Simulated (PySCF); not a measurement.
**Two-component Hartree-Fock for Fm⁵⁵⁺ (fermium, charge +55)**

Start: [Kr] 4d9; 4d3/2 filled at m_j = -3/2, -1/2, +1/2, +3/2; 4d5/2 filled at m_j = -3/2, -1/2, +1/2, +3/2, +5/2. Calculated with PySCF 2.14 in an even-tempered Gaussian basis (16 s from 8.9 bohr⁻², ratio 2.8; 14 p from 12 bohr⁻², ratio 2.8; 9 d from 12 bohr⁻², ratio 2.8; 3 f from 49 bohr⁻², ratio 3): generalised Hartree-Fock with the X2C-1e Hamiltonian and a Gaussian nucleus; one run each with spin-orbit coupling (SO) switched off, then screened by Boettger's factors.

```
spinor shell  electrons  ε, spin-free (eV)  ε, screened SO (eV)  weight of nominal j (screened SO)  rms radius, screened SO (bohr)
       1s1/2          2          -145791.5            -145654.1                              1.000                          0.0134
       2s1/2          2           -30687.1             -30642.6                              1.000                          0.0543
       2p1/2          2           -25325.0             -29712.1                              1.000                          0.0451
       2p3/2          4           -25325.0             -23872.9                              1.000                          0.0557
       3s1/2          2           -10128.3             -10113.2                              1.000                           0.138
       3p1/2          2            -8638.3              -9693.0                              1.000                           0.130
       3p3/2          4            -8638.3              -8274.1                              1.000                           0.151
       3d3/2          4            -7487.5              -7647.8                              1.000                           0.130
       3d5/2          6            -7487.5              -7371.6                              1.000                           0.135
       4s1/2          2            -4513.3              -4507.9                              1.000                           0.286
       4p1/2          2            -3972.4              -4318.2                              1.000                           0.283
       4p3/2          4            -3972.4              -3851.0                              1.000                           0.320
       4d3/2          4            -3522.8              -3574.7                              0.999                           0.301
       4d5/2          5            -3522.8              -3484.7                              0.999                           0.311
```

```tsv
quantity	spin-free	screened SO
E (hartree)	-32457.35496	-32612.87613
M_J	5/2	5/2
⟨J²⟩	8.750	8.750
⟨L²⟩	6.000	6.352
⟨S²⟩	0.750	1.102
```

Each row is a mean over spinors that exchange with the open shell spreads, by up to 20.636 eV (4p3/2).

Breit and QED terms are absent; they matter most for the inner s and p1/2 levels.

Densities and radii are taken from the X2C orbitals without a picture-change correction, which distorts them close to the nucleus.

Without spin-orbit coupling the j labels of p, d and f shells carry no meaning; the spin-free column gives the mean over the occupied spinors of each nl shell.

Time and hardware: two timed runs behind this needed 11 s of wall time each, on one thread of Arm Neoverse N1. The hosts were shared with other jobs, which can slow a run. Work shared with other runs, such as the integrals, isn't counted.
